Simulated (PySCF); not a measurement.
Mean harmonic wavenumber (cm⁻¹) of eight compounds of closed-shell metals: PBE-D3(BJ) beside B3LYP-D3(BJ), computed with PySCF for isolated molecules in the bases named; differences from unrounded values. The eight are the first of their class met in an unordered collection, after screening for sound electronic states; none was chosen by its value. Each level has its own optimised geometry.

| molecule | basis | B3LYP-D3(BJ) |
|---|---|---|
| C3H6AlCl, SMILES C=[CH][Al]([CH3])[Cl] | def2-SVP | 1279 |
| Al(Me)(SH)2 (CH₅AlS₂), SMILES [SH][Al]([SH])[CH3] | def2-SVP | 1135 |
| C2H6FGaO, SMILES C[O][Ga]([CH3])[F] | def2-SVP | 1287 |
| Al(Me)(OH)(PH2) (CH6AlOP), SMILES [Al]([OH])([CH3])[PH2] | def2-SVP | 1207 |
| Al(Cl)3(NH3) (AlCl3H3N), SMILES N.[Cl][Al]([Cl])[Cl] (of its parts, which are bonded in the computed structure), neutral, multiplicity 1 | def2-SVP | 1067 |
| Cl2GaHS, SMILES [SH][Ga]([Cl])[Cl] | def2-SVP | 586 |
| Al(H)2(F)(HNMe2) (C₂H₉AlFN), SMILES CNC.[F][AlH2] (of its parts, which are bonded in the computed structure), neutral, multiplicity 1 | def2-SVP | 1369 |
| ZnBr2, SMILES [Br][Zn][Br] | def2-SVP | 189 |

Task: Estimate the PBE-D3(BJ) values and say how PBE-D3(BJ) differs from B3LYP-D3(BJ) over the set. (The exact figures need the calculation; the answer reports its results.)

Result: 
| molecule | PBE-D3(BJ) | difference |
|---|---|---|
| C3H6AlCl, SMILES C=[CH][Al]([CH3])[Cl] | 1247 | -32 |
| Al(Me)(SH)2 (CH₅AlS₂), SMILES [SH][Al]([SH])[CH3] | 1108 | -27 |
| C2H6FGaO, SMILES C[O][Ga]([CH3])[F] | 1253 | -34 |
| Al(Me)(OH)(PH2) (CH6AlOP), SMILES [Al]([OH])([CH3])[PH2] | 1178 | -30 |
| Al(Cl)3(NH3) (AlCl3H3N), SMILES N.[Cl][Al]([Cl])[Cl] (of its parts, which are bonded in the computed structure), neutral, multiplicity 1 | 1039 | -28 |
| Cl2GaHS, SMILES [SH][Ga]([Cl])[Cl] | 572 | -14 |
| Al(H)2(F)(HNMe2) (C₂H₉AlFN), SMILES CNC.[F][AlH2] (of its parts, which are bonded in the computed structure), neutral, multiplicity 1 | 1331 | -38 |
| ZnBr2, SMILES [Br][Zn][Br] | 188 | -1 |
PBE-D3(BJ) lies below B3LYP-D3(BJ) in 8 and above it in 0 of the eight; the mean signed difference is -26 and the largest -38 cm⁻¹.
